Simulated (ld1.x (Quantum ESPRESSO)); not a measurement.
# Transferability test, TM potential for krypton

| Item | Value |
| --- | --- |
| Element | Kr (Z = 36) |
| Generator | ld1.x (Quantum ESPRESSO) 7.5 |
| Type | norm-conserving Troullier–Martins (Kleinman–Bylander form) |
| Functional | revPBE |
| Relativity | scalar-relativistic |
| Frozen core | [Ar] |
| Valence charge | 18 |
| Reference configuration | 3d10 4s2 4p5.75 (charge +0.25) |
| Partial waves | 4p (bound): rc 1.40 bohr; 3d (bound): rc 0.95 bohr; 4s (bound): rc 1.30 bohr |
| Local potential | the s channel |
| Core correction | none |

Energies are relative to the spin-unpolarised reference configuration 3d10 4s2 4p5.75; without spin polarisation the order of configurations can differ from experiment.

| valence configuration | charge | ΔE all-electron (eV) | error AE − PS (meV) |
| --- | --- | --- | --- |
| 3d10 4s2 4p6 | 0 | -2.606 | +0.3 |
| 3d10 4s2 4p5 | +1 | 11.645 | -4.4 |
| 3d10 4s2 4p4 | +2 | 36.785 | -20 |
| 3d10 4s2 4p5.5 | +0.5 | 3.230 | -0.8 |
| 3d9 4s2 4p6 | +1 | 91.188 | -1400 |
| 3d10 4s2 4p2 | +4 | 123.578 | -57 |
| 3d10 4s2 4p3 | +3 | 73.821 | -43 |

Note: ghost state, extra bound levels that the all-electron valence spectrum of the same l lacks: p at -480.1 eV. A true bound ghost makes a file unfit for plane-wave use.

Time and hardware: the calculation behind this needed 1.9 s of wall time on one thread (processor not recorded).
